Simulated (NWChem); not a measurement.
|  | SMILES | formula | geometry optimised at |
|---|---|---|---|
| A | [Te](O)SC | CH4OSTe | PBE0/def2-SVP |
| B | F[Si](O)(N)Br | SiNH3OBrF | PBE-D3(BJ)/def2-SVP |
| C | [NH2][Be][SH] | BeNH3S | B3LYP/6-31G* (spherical d) |
| D | [OH][Be][Br] | BeHOBr | PBE0-D3(BJ)/def2-TZVP |

Rank by lowest singlet excitation energy, lowest first, as NWChem gives it at B3LYP/def2-SVP, TDA; def2 core potentials past Kr. Flexible species stand in one conformer each, which need not be the lowest.

A (3.54 eV), C (5.81 eV), D (6.62 eV), B (6.90 eV)
